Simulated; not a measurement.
Neutral francium inside a hard spherical wall (all orbitals vanish at R), configuration held at [Rn] 7s1 and not refilled when levels cross. Method: scalar-relativistic Kohn-Sham, r2SCAN, spin-polarised, spherical densities, finite nucleus; open shells are filled with parallel spins first (spin-orbit coupling, left out, can overturn this in heavy ions); meta-GGA in the generalised Kohn-Sham scheme; Fermi nuclear charge, rms radius 5.6951 fm; computed with a radial shooting solver on a logarithmic mesh with Libxc functionals. Eigenvalues in eV for spin up, with the zero of energy where the potential of the charges vanishes at infinity; a dash marks a level that is unbound or too diffuse for the functional's potential to be trusted. A positive occupied level is held by the wall or, in an anion where self-interaction has pushed it up, behind a barrier. The pressure on the wall is -dE/dV.

| R (bohr) | E (hartree) | kinetic (hartree) | e(5d) | e(6s) | e(6p) | e(7s) | e(7p, empty) | e(6d, empty) | pressure (GPa) |
|---|---|---|---|---|---|---|---|---|---|
| free | -24251.3150 | 27898.223 | -58.932 | -29.256 | -12.679 | -2.434 | -0.648 | - | 0 |
| 10 | -24251.3083 | 27898.269 | -58.592 | -28.918 | -12.356 | -2.116 | 0.371 | 0.390 | 0.114 |
| 5 | -24250.9646 | 27899.821 | -54.756 | -25.512 | -9.182 | 7.077 | 16.267 | 6.596 | 34.6 |
| 4 | -24250.1796 | 27903.257 | -49.516 | -21.289 | -4.527 | 21.769 | 36.438 | 14.786 | 216 |
| 3.5 | -24249.0611 | 27907.828 | -44.238 | -16.818 | 0.977 | 38.546 | 57.712 | 23.907 | 624 |
| 3 | -24246.4824 | 27917.724 | -35.566 | -8.385 | 11.955 | 70.405 | 96.229 | 41.241 | 2040 |
| 2.5 | -24239.8522 | 27941.911 | -20.205 | 10.312 | 36.625 | 135.86 | 172.27 | 77.495 | 8010 |

Run times: 7 timed runs behind this took 0.31 to 0.4 s of wall time each (median 0.34 s), on one thread (processor not recorded).
